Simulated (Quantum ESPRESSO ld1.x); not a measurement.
Results of a calculation; reference values are marked as such.
Fm3+, 97 electrons, occupied as [Hg] 5f11 6p5.75 7p0.25 (fractional occupations, a model configuration). Level of theory: scalar-relativistic Kohn-Sham, LDA (Slater exchange, Perdew-Zunger correlation), spin-polarised, spherical densities, point nucleus; open shells are filled with parallel spins first (ld1.x of Quantum ESPRESSO 7.5). Some entries of the table are withheld. Estimate them.

orbital,occ.,eigenvalue (eV),<1/r> (bohr^-1),r(max) (bohr)
1s up,1,-142922,144.9,0.006893
1s down,1,-142922,144.9,0.006893
2s up,1,-27642.6,34.14,0.04217
2s down,1,-27642.6,34.14,0.04217
2p up,3,-22171.9,26.90,0.03709
2p down,3,-22171.9,26.91,0.03709
3s up,1,-7182.56,12.45,0.1202
3s down,1,-7182.12,12.45,0.1202
3p up,3,-5694.93,10.45,0.1254
3p down,3,-5694.47,10.45,0.1254
3d up,5,-4579.29,9.591,0.1029
3d down,5,-4578.91,9.592,0.1029
4s up,1,-1937.84,5.453,0.2666
4s down,1,-1937.51,5.453,0.2666
4p up,3,-1454.36,4.664,0.2896
4p down,3,-1454.05,4.664,0.2896
4d up,5,-1029.69,4.207,0.2921
4d down,5,-1029.35,4.207,0.2921
4f up,7,-599.915,3.869,0.2494
4f down,7,-599.453,3.869,0.2494
5s up,1,-470.962,2.527,0.5420
5s down,1,-469.645,2.530,0.5417
5p up,3,-315.580,2.139,0.6082
5p down,3,-313.976,2.142,0.6078
5d up,5,-169.938,1.798,0.6780
5d down,5,-168.136,1.800,0.6773
6s up,1,-92.2463,1.080,1.131
6s down,1,-90.6385,1.076,1.132
6p up,3,-55.3531,0.8401,1.371
6p down,2.75,-54.1475,0.8335,1.377
5f up,7,-37.4827,1.256,(1)
5f down,4,-35.7289,1.250,(2)
7p up,0.25,-18.2541,0.3438,3.394
7p down,0,-17.7311,0.3421,3.409

Answer. 
(1) 5f up r(max) (bohr): 0.8203
(2) 5f down r(max) (bohr): 0.8200

The calculation behind this needed 1.2 s (wall time) on one thread (processor not recorded).
